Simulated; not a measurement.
All-electron atom: the tin ion Sn4+ in [Kr] 4d10 (the NIST ground configuration).

Method: scalar-relativistic Kohn-Sham, LDA (Slater exchange, Perdew-Wang correlation), spin-unpolarised, spherical densities, point nucleus; computed with a radial shooting solver on a logarithmic mesh with Libxc functionals.

Energy parts (hartree):
part                        energy
total                  -6168.39964
kinetic                 6438.80814
electron-nucleus      -14849.43348
Hartree                 2400.45480
exchange-correlation    -158.22910

Orbitals (lengths in bohr, moments of r in powers of bohr; <r^-3> diverges for s and p1/2):
| orbital | occ. | eigenvalue (hartree) | <r^2> | <r^-3> | <1/r> |
|---|---|---|---|---|---|
| 1s | 2 | -1066.596 | 0.001145 | - | 53.03 |
| 2s | 2 | -162.3869 | 0.01860 | - | 12.10 |
| 2p | 6 | -146.0259 | 0.01467 | 4692 | 11.64 |
| 3s | 2 | -32.58674 | 0.1321 | - | 4.295 |
| 3p | 6 | -27.23936 | 0.1327 | 868.5 | 4.092 |
| 3d | 10 | -18.98137 | 0.1177 | 119.6 | 3.864 |
| 4s | 2 | -6.47644 | 0.7563 | - | 1.701 |
| 4p | 6 | -4.85354 | 0.8911 | 158.9 | 1.545 |
| 4d | 10 | -2.49553 | 1.346 | 15.19 | 1.241 |

The highest occupied level is 4d at -67.907 eV. Summed over all electrons, <r^2> = 22.68 bohr^2, which gives a Langevin (diamagnetic) susceptibility term of -18 x 10^-6 cm^3/mol. For comparison, the ionisation energy in NIST's Atomic Spectra Database is 77.03 eV (measured). In exact Kohn-Sham theory the highest level is minus the ionisation energy, but local and semilocal functionals leave it too shallow, through self-interaction and a potential that decays too fast; potentials with the right tail come closer. The density falls to 0.001 e/bohr^3 at r = 2.77 bohr.

The run behind this took 0.17 s on one thread of Intel Xeon Platinum 8259CL. The host was shared with other jobs.
